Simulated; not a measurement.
Values are calculated unless marked as measured or tabulated.
Cn, 112 electrons, occupied as [Rn] 5f14 6d10 7s2 (a chosen configuration; the ground configuration is not known). Code: a radial shooting solver on a logarithmic mesh with Libxc functionals. Model: Dirac Kohn-Sham, exchange-only PBE, spin-unpolarised, spherical densities, finite nucleus; Fermi nuclear charge, rms radius 6.07 fm (estimated from 0.836 A^(1/3) + 0.57 fm).

Unscreened Slater integrals over Kohn-Sham orbitals (eV). Large and small components are both included. Empty in this configuration: 7p1/2.

| integral | value |
|---|---|
| F0(6d5/2,6d5/2) | 13.441 |
| F2(6d5/2,6d5/2) | 6.9634 |
| F4(6d5/2,6d5/2) | 4.6046 |
| F0(6d5/2,7s1/2) | 11.068 |
| G2(6d5/2,7s1/2) | 4.1091 |
| F0(6d5/2,6d3/2) | 14.054 |
| F2(6d5/2,6d3/2) | 7.2874 |
| G2(6d5/2,6d3/2) | 7.2394 |
| G4(6d5/2,6d3/2) | 4.8075 |
| F0(6d5/2,6p3/2) | 15.716 |
| F2(6d5/2,6p3/2) | 7.5956 |
| G1(6d5/2,6p3/2) | 8.6441 |
| G3(6d5/2,6p3/2) | 5.4082 |
| F0(6d5/2,7p1/2) | 8.6154 |
| G3(6d5/2,7p1/2) | 1.7956 |
| F0(7s1/2,7s1/2) | 9.8375 |
| F0(7s1/2,6d3/2) | 11.370 |
| G2(7s1/2,6d3/2) | 3.6240 |
| F0(7s1/2,6p3/2) | 12.068 |
| G1(7s1/2,6p3/2) | 1.6777 |
| F0(7s1/2,7p1/2) | 8.0361 |
| G1(7s1/2,7p1/2) | 4.8497 |
| F0(6d3/2,6d3/2) | 14.759 |
| F2(6d3/2,6d3/2) | 7.7367 |
| F0(6d3/2,6p3/2) | 16.731 |
| F2(6d3/2,6p3/2) | 8.4610 |
| G1(6d3/2,6p3/2) | 10.169 |
| G3(6d3/2,6p3/2) | 6.3579 |
| F0(6d3/2,7p1/2) | 8.7566 |
| G1(6d3/2,7p1/2) | 2.1738 |
| F0(6p3/2,6p3/2) | 19.862 |
| F2(6p3/2,6p3/2) | 10.867 |
| F0(6p3/2,7p1/2) | 9.0587 |
| G2(6p3/2,7p1/2) | 0.54954 |
| F0(7p1/2,7p1/2) | 6.9506 |

The calculation behind this took 0.23 s of wall time on one thread (processor not recorded).
